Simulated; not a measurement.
GaH7OSi, SMILES `[SiH3][OH+][GaH3-]`. The species carries charge 0 and has multiplicity 1.

```tsv
atom	x (Å)	y (Å)	z (Å)
Si1	1.340	0.753	-0.115
O2	-0.189	0.366	-0.708
Ga3	-1.473	-0.896	0.516
H4	1.988	1.615	-1.135
H5	2.141	-0.474	0.093
H6	1.110	1.482	1.146
H7	-0.265	0.159	-1.643
H8	-2.673	0.088	0.759
H9	-0.364	-1.043	1.636
H10	-1.615	-2.051	-0.550
```

Problem. List the harmonic frequencies (cm⁻¹, unscaled) at PBE0-D4/def2-TZVP. (Estimate.)

Solution. Computed: 53, 98, 158, 219, 262, 449, 494, 693, 704, 749, 753, 755, 831, 938, 950, 968, 993, 1910, 1929, 1958, 2236, 2262, 2294, 3893.

Problem. Is this a minimum?

Solution. Yes, all 24 modes are real.

Problem. Give the ideal-gas thermochemistry at 298.15 K and 1 bar (rigid rotor, harmonic oscillator; point group C1, symmetry number 1).

Solution. Zero-point energy 158.8 kJ/mol; H(298) − E = 180.4 kJ/mol; entropy 352.5 J/(mol·K), of which translation 168.7, rotation 109.0, vibration 74.8; G(298) − E = 75.3 kJ/mol. Modes under 100 cm⁻¹ are hindered rotations or soft bends, so the harmonic entropy is rough.

Wall times of runs on this molecule (10 atoms): PBE0-D4/def2-TZVP relaxation, 62 s; PBE0-D4/def2-TZVP vibrational analysis, 3.4 min. They ran on 2 threads of AMD EPYC 7R13. The hosts were shared, so the times are rough. The program was a development build.
